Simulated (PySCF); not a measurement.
The geometry has C5v symmetry (within 0.05 Å) and had no frequency check at the DFT level, so a distortion to lower symmetry isn't ruled out.

Delta-SCF ions had no search for a lower state. 

# [HCB11Br11]- (charge -1, multiplicity 1)

All values below come from PySCF with CAM-B3LYP-D3(BJ)/def2-SVPD // B3LYP-D3(BJ)/def2-SVP.

The HOMO is -6.34 eV and the vertical detachment energy (Delta-SCF) is 6.69 eV. The total energy is -28626.1722 Ha. The cost is around 60 core-minutes (rough).

```xyz
24

C     -0.7402     1.1912     0.6705
B      0.5308     1.5629    -0.4136
B     -0.5469    -1.5517     0.4277
B      1.0242    -0.9043     1.0117
B     -1.0307     0.9192    -0.9942
B      0.8545     0.8583     1.1953
B     -0.5071    -0.2208     1.6092
B      0.8002    -1.2877    -0.7248
B     -0.8724    -0.8430    -1.1910
B      0.4974     0.2427    -1.6074
B      1.6696     0.2048    -0.2460
B     -1.6722    -0.1831     0.2561
H     -1.2584     2.0251     1.1399
Br     1.0258     3.4018    -0.7887
Br    -1.1866    -3.3197     0.9294
Br     2.1916    -1.9276     2.1850
Br    -2.2383     2.0564    -2.0021
Br     1.7022     1.9292     2.5744
Br    -1.1440    -0.3261     3.4397
Br     1.7274    -2.7798    -1.5646
Br    -1.8864    -1.7959    -2.5512
Br     1.0592     0.5384    -3.4468
Br     3.5796     0.4570    -0.5196
Br    -3.5793    -0.2474     0.6113
```
Charge -1, spin multiplicity 1.
